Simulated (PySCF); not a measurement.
Family: inverted singlet-triplet and singlet-fission chromophores. All species are isolated molecules in the gas phase. Each species was relaxed from one start; no search for lower structures was made at this level. Strings in code marks are SMILES.

The HOMO from two functionals at the same geometries (PBE-D3(BJ)/def2-SVP), both in PySCF: PBE-D3(BJ)/def2-SVP and B3LYP-D3(BJ)/def2-SVP. B3LYP has the VWN-RPA correlation part, as in Gaussian. 

```
species                                     PBE-D3(BJ)/def2-SVP (eV)  B3LYP-D3(BJ)/def2-SVP (eV)
------------------------------------------  ------------------------  --------------------------
pentalene `C1=CC2=CC=CC2=C1`                                   -4.63                       -5.33
azulene `c1ccc2cccc-2cc1`                                      -4.85                       -5.44
calicene `C1=CC(=C2C=C2)C=C1`                                  -4.47                       -5.23
sesquifulvalene `C1=CC=CC(=C2C=CC=C2)C=C1`                     -4.67                       -5.38
```

Over these rows, drawn at random from the members with no instability flagged (it was tested for open shells, ions and some series alone), PBE minus B3LYP-D3(BJ): mean +0.69 eV, from +0.59 eV to +0.75 eV.
